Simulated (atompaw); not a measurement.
## Before and after: PAW (atompaw) potential for plutonium

- Element: Pu (Z = 94)
- Generator: atompaw 4.2.0.5
- Type: PAW
- Functional: LDA (PW92)
- Relativity: scalar-relativistic
- Frozen core: [Xe] 4f14 5d10
- Valence charge: 16
- Reference configuration: 5f5 6s2 6p6 6d1 7s2 7p0
- Partial waves: 6s (bound): rc 2.35 bohr; 7s (bound): rc 3.00 bohr; 6p (bound): rc 1.85 bohr; 7p (bound, empty): rc 3.00 bohr; 6d (bound): rc 3.00 bohr; 6d channel at 0.85 Ry: rc 3.00 bohr; 5f (bound): rc 3.00 bohr; 5f channel at 0.95 Ry: rc 1.30 bohr
- Local potential: bessel scheme, radius 2.20 bohr
- Core correction: smooth core density matched at 2.05 bohr
- Augmentation charge: besselshape compensation charge, radius 2.30 bohr; PAW radius 3.00 bohr; waves and projectors: custom polynom vanderbiltortho

All-electron outer shells of the reference configuration (LDA (PW92), scalar-relativistic, ld1.x):

```csv
shell,level (eV),outermost node (bohr),outermost maximum (bohr)
5p,-227.37,0.39,0.67
5d,-110.21,0.41,0.76
6s,-52.23,0.75,1.28
6p,-24.83,0.85,1.54
5f,-5.29,0.42,0.98
7s,-4.55,1.67,3.34
6d,-2.35,1.02,2.33
7p,-1.20,2.13,4.86
```

Change: local potential bessel scheme, radius 1.70 bohr.

Cutoffs: the cutoffs (Ry, on a coarse ladder) from which the occupation-weighted sum of valence levels, in a spherical-Bessel basis at the reference potential, stays within 10 and 1 mRy of its value at 400 Ry; they do not see the model core or the augmentation charge, which bear on the density cutoff.

Question: What does the change do?

Answer: The potential gets neither clearly harder nor softer (21 Ry and 35 Ry → 21 Ry and 35 Ry); the range in which the s phases agree narrows (upper end 3.8 → 1.7); the range in which the p phases agree narrows (upper end at the end of the scan → 0.8); neither file shows a bound ghost.

```csv
quantity,base,changed
"cutoff, loose",21 Ry,21 Ry
"cutoff, tight",35 Ry,35 Ry
bound ghosts,none,none
s: phases at 3.01 bohr within 0.05 rad from the reference energy up to (Ry; the scan ends near 5),3.8,1.7
p: phases at 3.01 bohr within 0.05 rad from the reference energy up to (Ry; the scan ends near 5),to the end of the scan,0.8
d: phases at 3.01 bohr within 0.05 rad from the reference energy up to (Ry; the scan ends near 5),to the end of the scan,3.2
f: phases at 3.01 bohr within 0.05 rad from the reference energy up to (Ry; the scan ends near 5),4.5,4.4
lowest overlap eigenvalue by channel,"s 0.50, p 0.56, d 0.94, f 0.71","s 0.53, p 0.64, d 0.93, f 0.76"
```

 The cutoffs see the waves, projectors and local potential, not the compensation charge or the core.

Of two timed runs behind this, the shorter took 18 s of wall time and the longer 19 s, on one thread (processor not recorded).
